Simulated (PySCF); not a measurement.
Ds(100+) (darmstadtium, charge +100) across methods

[Ne], closed-shell 1S. Calculation: PySCF 2.14, in an uncontracted even-tempered set (17 s from 100 bohr⁻², ratio 2.2; 10 p from 130 bohr⁻², ratio 2.2; 5 d from 500 bohr⁻², ratio 2.4; 5 f from 760 bohr⁻², ratio 2.4; 4 g from 1100 bohr⁻², ratio 2.4); no relativity, point nucleus.

```json
{"method": "PBE0", "E (hartree)": "-23249.66", "mean ε 1s (eV)": "-156940.4", "mean ε 2s (eV)": "-36746.2", "mean ε 2p (eV)": "-36195.9", "Σ⟨r²⟩ (bohr²)": "0.02407", "⟨S²⟩": "0.000"}
{"method": "PBEsol", "E (hartree)": "-23244.19", "mean ε 1s (eV)": "-156708.1", "mean ε 2s (eV)": "-36666.6", "mean ε 2p (eV)": "-36129.3", "Σ⟨r²⟩ (bohr²)": "0.02407", "⟨S²⟩": "0.000"}
{"method": "r2SCAN", "E (hartree)": "-23251.05", "mean ε 1s (eV)": "-156853.0", "mean ε 2s (eV)": "-36716.3", "mean ε 2p (eV)": "-36164.8", "Σ⟨r²⟩ (bohr²)": "0.02406", "⟨S²⟩": "0.000"}
{"method": "r2SCANh", "E (hartree)": "-23251.06", "mean ε 1s (eV)": "-156921.3", "mean ε 2s (eV)": "-36741.1", "mean ε 2p (eV)": "-36186.4", "Σ⟨r²⟩ (bohr²)": "0.02406", "⟨S²⟩": "0.000"}
{"method": "LDA", "E (hartree)": "-23237.21", "mean ε 1s (eV)": "-156664.8", "mean ε 2s (eV)": "-36657.5", "mean ε 2p (eV)": "-36124.4", "Σ⟨r²⟩ (bohr²)": "0.02408", "⟨S²⟩": "0.000"}
{"method": "UHF", "E (hartree)": "-23250.71680", "mean ε 1s (eV)": "-157535.8", "mean ε 2s (eV)": "-36963.2", "mean ε 2p (eV)": "-36380.0", "Σ⟨r²⟩ (bohr²)": "0.02406", "⟨S²⟩": "0.000"}
```

(1) Estimate the same row for PBE.

A non-relativistic calculation at this Z misses sizeable relativistic shifts. Spin-orbit coupling, which splits the p, d and f shells strongly at this Z, is absent.

Results:

(1) E (hartree) = -23249.15; mean ε 1s (eV) = -156741.7; mean ε 2s (eV) = -36673.3; mean ε 2p (eV) = -36134.0; Σ⟨r²⟩ (bohr²) = 0.02407; ⟨S²⟩ = 0.000.
